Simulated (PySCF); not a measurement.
Here is a job for PySCF.
```python
from pyscf import gto, scf, dft

mol = gto.Mole()
mol.atom = '''
    C    -0.000000   -0.000000   -0.171477
    H     0.000000    0.000000    1.028862
'''
mol.basis = '3-21g'
mol.charge = 1
mol.spin = 0
mol.verbose = 4
mol.build()

mf = dft.RKS(mol)
mf.xc = 'tpss'
mf.kernel()
```

Question: Estimate the total energy that TPSS/3-21G run with PySCF returns for this input.

Answer: -37.8730 Eh

Question: Predict the nuclear repulsion energy from TPSS/3-21G.

Answer: 2.6451 Eh

Question: Predict the HOMO energy from TPSS/3-21G.

Answer: -18.47 eV

Question: Predict the Mulliken (on the basis functions themselves) charges in atom order from TPSS/3-21G.

Answer: C1 0.62, H2 0.38

Question: Give the HOMO-LUMO gap at the level TPSS/3-21G.

Answer: 2.72 eV
